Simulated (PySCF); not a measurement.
All values are calculated (PySCF): coordinates at the GFN2-xTB level, σ from GIAO-PBE0/pcSseg-1. In vacuum, one computed conformer, fast rotation and ring inversion assumed for equivalent nuclei, non-relativistic.

References, each an isolated molecule treated in the same way: $^{1}$H (σ = 31.72 ppm), $^{13}$C (σ = 186.93 ppm) vs TMS. Shifts are as computed. Against solution values, carbons near 30 ppm lie about +3 ppm off and those near 130 ppm about +5 ppm. Of 1211 compounds with measured shifts, 218 miss one by over three times the rms of a fit or turn the order of signals round; such compounds aren't used in these exercises.

Problem. Order these molecules by the shift of their most deshielded carbon-bound hydrogen, lowest δ first.
A. Cc1ccc2oncc2c1
B. COC/C(C)=C(/C)CCF
C. C#CC(C)=O

Solution. C (2.70 ppm, hydrogen on a terminal alkyne carbon), B (4.75 ppm, hydrogen on an sp3 CH2 bonded to F), A (8.63 ppm, hydrogen on an aromatic CH next to a ring nitrogen).

Problem. Order these molecules by the shift of their most deshielded carbon, lowest δ first.
A. COC/C(C)=C(/C)CCF
B. C[C@@H](F)[C@@H](F)C(=O)F
C. C#CC(C)=O

Solution. A (139.7 ppm, fully substituted alkene carbon), B (166.5 ppm, carbonyl carbon), C (187.6 ppm, carbonyl carbon of an ynone).

Problem. How many $^{13}$C and $^{1}$H signals does each give (equivalence by symmetry and fast rotation, but not about amide C–N or C=N bonds)? `C[C@@H](F)[C@@H](F)C(=O)F`, `C#CC(C)=O`, `Cc1ccc2oncc2c1`, `COC/C(C)=C(/C)CCF`

Solution. C[C@@H](F)[C@@H](F)C(=O)F: 4 C, 3 H; C#CC(C)=O: 4 C, 2 H; Cc1ccc2oncc2c1: 8 C, 5 H; COC/C(C)=C(/C)CCF: 8 C, 6 H.

Timing: 4 timed runs behind this (PBE0/pcSseg-1 NMR shielding; inputs of 9 to 25 atoms) took 4.5 to 60 s of wall time each, on one thread of Arm Neoverse N1 (where recorded). Some hosts were shared, so the times are rough.
